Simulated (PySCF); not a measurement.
Input for PySCF:
```python
from pyscf import gto, scf, cc

mol = gto.Mole()
mol.atom = '''
    C    -0.004878   -0.077144    0.263949
    C     0.198556   -0.718365   -0.916368
    C    -0.063830    0.736041   -0.991915
    C    -0.103072   -0.069384    1.602210
    H     0.400798   -1.598282   -1.472232
    H     0.748833    1.416627   -1.231052
    H    -1.023224    1.090278   -1.359183
    H     0.022160   -0.973491    2.172999
    H    -0.309221    0.837978    2.142213
'''
mol.basis = 'sto-3g'
mol.charge = 0
mol.spin = 1
mol.verbose = 4
mol.build()

mf = scf.UHF(mol)
mf.kernel()

mycc = cc.CCSD(mf)
mycc.kernel()
et = mycc.ccsd_t()
print('E(CCSD(T)) = %.10f' % (mycc.e_tot + et))
```

### Question
What does this run give for the SCF-reference dipole moment, nuclear repulsion energy, total energy, SCF-reference Mulliken (on the basis functions themselves) charges in atom order, number of basis functions, MP2 correlation energy?

### Answer

- SCF-reference dipole moment = 0.30 D
- nuclear repulsion energy = 102.5951 Eh
- total energy = -152.638542 Ha
- SCF-reference Mulliken (on the basis functions themselves) charges in atom order = C1 -0.02, C2 -0.08, C3 -0.13, C4 -0.12, H5 0.09, H6 0.06, H7 0.06, H8 0.07, H9 0.07
- number of basis functions = 25
- MP2 correlation energy = -0.1835 Eh

These values belong to the state on which the SCF converged, which isn't shown to be the lowest. Its UHF reference is spin-contaminated (<S²> = 1.03, against 0.75 for a pure doublet), which affects the dipole moment, the charges and the MP2 correlation energy.
